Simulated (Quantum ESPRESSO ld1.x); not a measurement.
The run below uses ld1.x (Quantum ESPRESSO 7.5).

```
 &input
    atom='Am',
    iswitch=1,
    rel=2,
    dft='SLA-VWN',
    config='[Rn] 5f6 7s0 6d0',
    cau_fact=1370.36,
    rel_dist='average',
    verbosity='high',
    lsmall=.true.,
    prefix='ld1',
    max_out_wfc=37,
    file_charge='ld1.rho',
 /
```

Command: `OMP_NUM_THREADS=1 ld1.x < ld1.in > ld1.out`

Output (excerpt):

```
     Program LD1 v.7.5 starts

     --------------------------- All-electron run ----------------------------

     dirac relativistic calculation

     atomic number is 95.00
     dft =SLA-VWN   lsd =0 sic =0 latt =0  beta=0.20 tr2=1.0E-14
     Exchange-correlation= SLA-VWN
                           (   1   2   0   0   0   0   0)
     mesh =2145 r(mesh) =  99.29777 a.u. xmin = -8.00 dx = 0.00800
     1 Ry =  13.60569312 eV, c = ************

     n l j   nl                  e(Ry)          e(Ha)          e(eV)
     Spin orbit split results
     1 0 0.5 1S 1( 2.00)   -7899.650715823   -3949.825357911-107480.2234183
     2 0 0.5 2S 1( 2.00)   -1381.649736601    -690.824868301 -18798.3023197
     2 1 0.5 2P 1( 2.00)   -1338.573963863    -669.286981932 -18212.2265748
     2 1 1.5 2P 1( 4.00)   -1336.256178640    -668.128089320 -18180.6915003
     3 0 0.5 3S 1( 2.00)    -353.195707405    -176.597853703  -4805.4724073
     3 1 0.5 3P 1( 2.00)    -331.920206432    -165.960103216  -4516.0044700
     3 1 1.5 3P 1( 4.00)    -331.392931853    -165.696465927  -4508.8305339
     4 0 0.5 4S 1( 2.00)     -91.848697403     -45.924348701  -1249.6651906
     4 1 0.5 4P 1( 2.00)     -81.916732391     -40.958366195  -1114.5339225
     4 1 1.5 4P 1( 4.00)     -81.778731076     -40.889365538  -1112.6563190
     3 2 1.5 3D 1( 4.00)    -291.567818912    -145.783909456  -3966.9822687
     3 2 2.5 3D 1( 6.00)    -291.420393503    -145.710196751  -3964.9764438
     5 0 0.5 5S 1( 2.00)     -21.483153566     -10.741576783   -292.2931947
     5 1 0.5 5P 1( 2.00)     -17.551141325      -8.775570662   -238.7954428
     5 1 1.5 5P 1( 4.00)     -17.517043680      -8.758521840   -238.3315207
     4 2 1.5 4D 1( 4.00)     -63.217678688     -31.608839344   -860.1203362
     4 2 2.5 4D 1( 6.00)     -63.182318251     -31.591159125   -859.6392329
     6 0 0.5 6S 1( 2.00)      -4.525041553      -2.262520776    -61.5663267
     5 2 1.5 5D 1( 4.00)     -10.604618038      -5.302309019   -144.2831787
     5 2 2.5 5D 1( 6.00)     -10.597315483      -5.298657741   -144.1838224
     4 3 2.5 4F 1( 6.00)     -37.370042997     -18.685021499   -508.4453370
     4 3 3.5 4F 1( 8.00)     -37.359514680     -18.679757340   -508.3020920
     6 1 0.5 6P 1( 2.00)      -3.404793586      -1.702396793    -46.3245767
     6 1 1.5 6P 1( 4.00)      -3.399215176      -1.699607588    -46.2486785
     5 3 2.5 5F 1( 2.57)      -2.684181047      -1.342090524    -36.5201436
     5 3 3.5 5F 1( 3.43)      -2.683041024      -1.341520512    -36.5046328
     7 0 0.5 7S 1( 0.00)      -1.460167235      -0.730083617    -19.8665873
     6 2 1.5 6D 1( 0.00)      -1.782450059      -0.891225030    -24.2514685
     6 2 2.5 6D 1( 0.00)      -1.781710319      -0.890855160    -24.2414038
     Averaged results
     1 0     1S 1( 2.00)   -7899.650715823   -3949.825357911-107480.2234183
     2 0     2S 1( 2.00)   -1381.649736601    -690.824868301 -18798.3023197
     2 1     2P 1( 6.00)   -1337.028773715    -668.514386857 -18191.2031918
     3 0     3S 1( 2.00)    -353.195707405    -176.597853703  -4805.4724073
     3 1     3P 1( 6.00)    -331.568690046    -165.784345023  -4511.2218460
     4 0     4S 1( 2.00)     -91.848697403     -45.924348701  -1249.6651906
     4 1     4P 1( 6.00)     -81.824731514     -40.912365757  -1113.2821869
     3 2     3D 1(10.00)    -291.479363666    -145.739681833  -3965.7787737
     5 0     5S 1( 2.00)     -21.483153566     -10.741576783   -292.2931947
     5 1     5P 1( 6.00)     -17.528409562      -8.764204781   -238.4861614
     4 2     4D 1(10.00)     -63.196462426     -31.598231213   -859.8316742
     6 0     6S 1( 2.00)      -4.525041553      -2.262520776    -61.5663267
     5 2     5D 1(10.00)     -10.600236505      -5.300118252   -144.2235649
     4 3     4F 1(14.00)     -37.364026816     -18.682013408   -508.3634827
     6 1     6P 1( 6.00)      -3.401074646      -1.700537323    -46.2739779
     5 3     5F 1( 6.00)      -2.683529605      -1.341764803    -36.5112803
     7 0     7S 1( 0.00)      -1.460167235      -0.730083617    -19.8665873
     6 2     6D 1( 0.00)      -1.782006215      -0.891003108    -24.2454297

     final scf error:  9.4E-15 reached in  23 iterations

     Etot =  -55418.909334 Ry,  -27709.454667 Ha, -754012.673611 eV

     Ekin =   55489.916005 Ry,   27744.958002 Ha,  754978.768581 eV
     Encl = -131400.871032 Ry,  -65700.435516 Ha,-1787799.927350 eV
     Eh   =   21387.754312 Ry,   10693.877156 Ha,  290995.221763 eV
     Exc  =    -895.708620 Ry,    -447.854310 Ha,  -12186.736605 eV

     normalization and overlap integrals

     s(1S/1S) =  1.000000  <r> =   0.0159  <r2> =    0.0003  r(max) =   0.0105
     LC norm =  0.99881228 + SC norm =  0.00118772 =  1.00000000
     s(2S/2S) =  1.000000  <r> =   0.0664  <r2> =    0.0052  r(max) =   0.0569
     LC norm =  0.99973209 + SC norm =  0.00026791 =  1.00000000
     s(2P/2P) =  1.000000  <r> =   0.0560  <r2> =    0.0038  r(max) =   0.0441
     LC norm =  0.99973063 + SC norm =  0.00026937 =  1.00000000
     s(2P/2P) =  1.000000  <r> =   0.0561  <r2> =    0.0038  r(max) =   0.0441
     LC norm =  0.99973101 + SC norm =  0.00026899 =  1.00000000
     s(3S/3S) =  1.000000  <r> =   0.1651  <r2> =    0.0310  r(max) =   0.1535
     LC norm =  0.99990642 + SC norm =  0.00009358 =  1.00000000
     s(3P/3P) =  1.000000  <r> =   0.1564  <r2> =    0.0282  r(max) =   0.1440
     LC norm =  0.99990673 + SC norm =  0.00009327 =  1.00000000
     s(3P/3P) =  1.000000  <r> =   0.1565  <r2> =    0.0283  r(max) =   0.1440
     LC norm =  0.99990684 + SC norm =  0.00009316 =  1.00000000
     s(4S/4S) =  1.000000  <r> =   0.3505  <r2> =    0.1381  r(max) =   0.3336
     LC norm =  0.99996611 + SC norm =  0.00003389 =  1.00000000
     s(4P/4P) =  1.000000  <r> =   0.3492  <r2> =    0.1380  r(max) =   0.3309
     LC norm =  0.99996701 + SC norm =  0.00003299 =  1.00000000
     s(4P/4P) =  1.000000  <r> =   0.3495  <r2> =    0.1383  r(max) =   0.3309
     LC norm =  0.99996705 + SC norm =  0.00003295 =  1.00000000
     s(3D/3D) =  1.000000  <r> =   0.1354  <r2> =    0.0213  r(max) =   0.1124
     LC norm =  0.99990749 + SC norm =  0.00009251 =  1.00000000
     s(3D/3D) =  1.000000  <r> =   0.1355  <r2> =    0.0213  r(max) =   0.1124
     LC norm =  0.99990753 + SC norm =  0.00009247 =  1.00000000
     s(5S/5S) =  1.000000  <r> =   0.7161  <r2> =    0.5724  r(max) =   0.6799
     LC norm =  0.99998883 + SC norm =  0.00001117 =  1.00000000
     s(5P/5P) =  1.000000  <r> =   0.7443  <r2> =    0.6210  r(max) =   0.7020
     LC norm =  0.99998969 + SC norm =  0.00001031 =  1.00000000
     s(5P/5P) =  1.000000  <r> =   0.7449  <r2> =    0.6222  r(max) =   0.7020
     LC norm =  0.99998971 + SC norm =  0.00001029 =  1.00000000
     s(4D/4D) =  1.000000  <r> =   0.3444  <r2> =    0.1361  r(max) =   0.3179
     LC norm =  0.99996895 + SC norm =  0.00003105 =  1.00000000
     s(4D/4D) =  1.000000  <r> =   0.3445  <r2> =    0.1361  r(max) =   0.3179
     LC norm =  0.99996896 + SC norm =  0.00003104 =  1.00000000
     s(6S/6S) =  1.000000  <r> =   1.5859  <r2> =    2.8019  r(max) =   1.4537
     LC norm =  0.99999742 + SC norm =  0.00000258 =  1.00000000
     s(5D/5D) =  1.000000  <r> =   0.8216  <r2> =    0.7655  r(max) =   0.7484
     LC norm =  0.99999161 + SC norm =  0.00000839 =  1.00000000
     s(5D/5D) =  1.000000  <r> =   0.8219  <r2> =    0.7660  r(max) =   0.7484
     LC norm =  0.99999161 + SC norm =  0.00000839 =  1.00000000
     s(4F/4F) =  1.000000  <r> =   0.3287  <r2> =    0.1256  r(max) =   0.2688
     LC norm =  0.99997215 + SC norm =  0.00002785 =  1.00000000
     s(4F/4F) =  1.000000  <r> =   0.3287  <r2> =    0.1257  r(max) =   0.2688
     LC norm =  0.99997215 + SC norm =  0.00002785 =  1.00000000
     s(6P/6P) =  1.000000  <r> =   1.7631  <r2> =    3.4773  r(max) =   1.5874
     LC norm =  0.99999793 + SC norm =  0.00000207 =  1.00000000
     s(6P/6P) =  1.000000  <r> =   1.7650  <r2> =    3.4847  r(max) =   1.5874
     LC norm =  0.99999793 + SC norm =  0.00000207 =  1.00000000
     s(5F/5F) =  1.000000  <r> =   1.1441  <r2> =    1.5633  r(max) =   0.8995
     LC norm =  0.99999547 + SC norm =  0.00000453 =  1.00000000
     s(5F/5F) =  1.000000  <r> =   1.1444  <r2> =    1.5640  r(max) =   0.8995
     LC norm =  0.99999547 + SC norm =  0.00000453 =  1.00000000
     s(7S/7S) =  1.000000  <r> =   3.4726  <r2> =   13.3705  r(max) =   3.2613
     LC norm =  0.99999938 + SC norm =  0.00000062 =  1.00000000
     s(6D/6D) =  1.000000  <r> =   2.3549  <r2> =    6.2642  r(max) =   2.0342
     LC norm =  0.99999888 + SC norm =  0.00000112 =  1.00000000
     s(6D/6D) =  1.000000  <r> =   2.3557  <r2> =    6.2684  r(max) =   2.0342
     LC norm =  0.99999888 + SC norm =  0.00000112 =  1.00000000

     LC charge = 91.99262415 + SC charge =  0.00737585 = 92.00000000

     ------------------------ End of All-electron run ------------------------
```

Run on one thread of a shared host, so times are rough (Intel(R) Xeon(R) Processor @ 2.60GHz): 0.66 s of CPU time, 1.2 s wall, 23 iterations on 2145 mesh points.
